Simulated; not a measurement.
Reactions of `C[B](C)[SnH3]`.

Program: an electronic-structure code. Geometries: PBE0-D4/def2-TZVP. ΔE: electronic, gas phase. CBS: MP2 limit from def2 TZ/QZ plus the TZ coupled-cluster correction, frozen cores. This one scheme is used for every species. Functionals use def2-TZVPP. Elements past krypton have def2 core potentials. For Sn outer-core shells are correlated without core-valence functions, which leaves a few kJ/mol of doubt a bond. Each species was taken in one conformer, which may not be the lowest.

```tsv
reaction	PBE0-D4 (eV)	CCSD/CBS(def2) (eV)	CCSD(T)/CBS(def2) (eV)
`C[B](C)[SnH3]` + H₂S → `[SH][SnH3]` + `CBC`	-0.65	-0.66	-0.64
`C[B](C)[SnH3]` + `CCNC` → `CNB(C)C` + `C[CH2][SnH3]`	-1.79	-1.83	-1.85
`C[B](C)[SnH3]` + H₂O → `CB(C)O` + `[SnH4]`	-1.52	-1.47	-1.45
`C[B](C)[SnH3]` + `C=C[SiH2][SiH2]F` → `C=C[SiH2][SnH3]` + `CB(C)[SiH2]F`	-0.24	-0.21	-0.20
`C[B](C)[SnH3]` + CH₃NH₂ → `CNB(C)C` + `[SnH4]`	-1.50	-1.45	-1.45
`C[B](C)[SnH3]` + NH₃ → `CB(C)N` + `[SnH4]`	-1.44	-1.39	-1.37
`C[B](C)[SnH3]` + `COBO` → `OB[O][SnH3]` + `CB(C)C`	-1.32	-1.43	-1.43
`C[B](C)[SnH3]` + `CCC` → `C[CH2][SnH3]` + `CB(C)C`	-0.25	-0.28	-0.28
`C[B](C)[SnH3]` + CH₃SH → `C[S][SnH3]` + `CBC`	-0.60	-0.62	-0.62
`C[B](C)[SnH3]` + `BCN[SiH3]` → `BCB(C)C` + `[SiH3][NH][SnH3]`	-1.10	-1.20	-1.22
```

Largest T1 diagnostic: 0.014, for `OB[O][SnH3]`.

Wall-clock times of runs on species here (3 to 15 atoms): PBE0-D4/def2-TZVPP single point (25 runs), 0.2 to 4.9 s each; PBE0-D4/def2-TZVP vibrational analysis (21 runs), 0.8 s to 3.6 min each. They ran on 2 to 4 threads of various AMD EPYC, Arm Neoverse and Intel Xeon processors (where recorded). Some hosts were shared, so the times are rough. The program was a development build.
